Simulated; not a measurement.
Program: an electronic-structure code.

Input file:

```yaml
crystal:
  periodic: [false, false, false]
  atoms:
    - { symbol: Zr, position_ang: [-0.136772, -0.007277, -0.069558] }
    - { symbol: O, position_ang: [-0.307279, 0.002447, 1.86321] }
    - { symbol: H, position_ang: [-0.034079, -0.113019, 2.776225] }
    - { symbol: "N", position_ang: [1.824536, -0.023605, -0.669387] }
    - { symbol: H, position_ang: [2.432084, -0.844053, -0.655636] }
    - { symbol: H, position_ang: [2.372993, 0.765663, -1.008523] }
    - { symbol: "N", position_ang: [-0.941857, 1.738948, -0.765126] }
    - { symbol: H, position_ang: [-1.22666, 1.915135, -1.729672] }
    - { symbol: H, position_ang: [-1.249075, 2.528714, -0.197132] }
    - { symbol: F, position_ang: [-0.946693, -1.584352, -0.848302] }
basis:
  gaussian: { orbitals: def2-SVP }
hamiltonian:
  xc: b3lyp
md:
  timestep: 0.5
  n_steps: 25
  ensemble: nve
  temperature: 700.0
  initial_velocities: maxwell_boltzmann
  seed: 532752
  friction: 0.02
  temperature_schedule: [{ n_steps: 10, end_temperature: 100.0 }]
```

Command:

```bash
$ dft run input.yaml --threads 2 --pin off --max-ram 3072MiB --backend cpu --events-out ev --progress --plain --runs-dir out
```

Task: Does this input run?

Result: The input was rejected before any iteration.

```
Error: invalid value for `md.friction`: only applies to ensemble: nvt_langevin or npt_langevin — drop it or switch ensemble
```

Cost: the B3LYP/def2-SVP dynamics run behind this (10 atoms in its input) lasted 0.03 s of wall time on 2 threads of Arm Neoverse V1. The host was shared, and the program was a development build.
